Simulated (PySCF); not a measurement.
Isomers of C2H7NSSi2, one GFN2-xTB conformer each. Single-point energies are computed at PBE0/pcSseg-1 (PySCF, gas phase, no added dispersion term), electronic only.

Question: Rank them by PBE0/pcSseg-1 energy, lowest first (kJ/mol).
A. `[CH:1]#[C:2][SiH2:3][S:4][SiH2:5][NH2:6]` with C2–Si3–S4–Si5 -60°, Si3–S4–Si5–N6 -176°, S4–Si5–N6–H -172° and -28°
B. `[N:1]#[C:2][CH2:3][S:4][SiH2:5][SiH3:6]` with C2–C3–S4–Si5 -51°, C3–S4–Si5–Si6 -45°
C. `[CH3:1][Si@@:2]([SiH3:3])([SH:4])[C:5]#[N:6]` with C1–Si2–S4–H 166°
D. `[N:1]#[C:2][SiH2:3][CH2:4][S:5][SiH3:6]` with C2–Si3–C4–S5 180°, Si3–C4–S5–Si6 180°

Answer: C (0.0), A (58.2), D (78.2), B (117.9).

As drawn, the lowest has an S–H bond and an Si–C bond, which the highest lacks. GFN2-xTB itself gives, in the same order: 103.4, 0.0, 69.9, 61.6. GFN2-xTB puts C#C[SiH2]S[SiH2]N lowest instead; measured from each level's own lowest isomer, the values differ by up to 103.4 kJ/mol (C[Si@@]([SiH3])(S)C#N: 103.4 against 0.0).

Question: Which frontier levels, dipoles and rotational constants go with these structures?

Answer: 
| SMILES | HOMO (eV, PBE0/pcSseg-1) | LUMO (eV) | dipole (D) | A, B, C (MHz) |
| --- | --- | --- | --- | --- |
| C[Si@@]([SiH3])(S)C#N | -7.69 | -1.10 | 3.50 | 1612, 1429, 1118 |
| C#C[SiH2]S[SiH2]N | -7.28 | -0.52 | 2.07 | 3164, 1038, 854.6 |
| N#C[SiH2]CS[SiH3] | -7.28 | -0.79 | 3.23 | 5543, 667.6, 606.6 |
| N#CCS[SiH2][SiH3] | -7.36 | -0.86 | 2.76 | 2134, 1390, 1071 |

Question: As an exercise, what shares would exp(−E/RT) give at 2000 K from these electronic energies alone (no entropy, no degeneracies)?

Answer: RT = 16.629 kJ/mol: C[Si@@]([SiH3])(S)C#N 96.2 %, C#C[SiH2]S[SiH2]N 2.9 %, N#C[SiH2]CS[SiH3] 0.9 %, N#CCS[SiH2][SiH3] 0.1 %.

Time and hardware: 4 timed runs behind this (PBE0/pcSseg-1 NMR shielding; inputs of 13 atoms) took 21 to 60 s of wall time each, on one thread of various Arm Neoverse and Intel Xeon processors. The hosts were shared with other jobs.
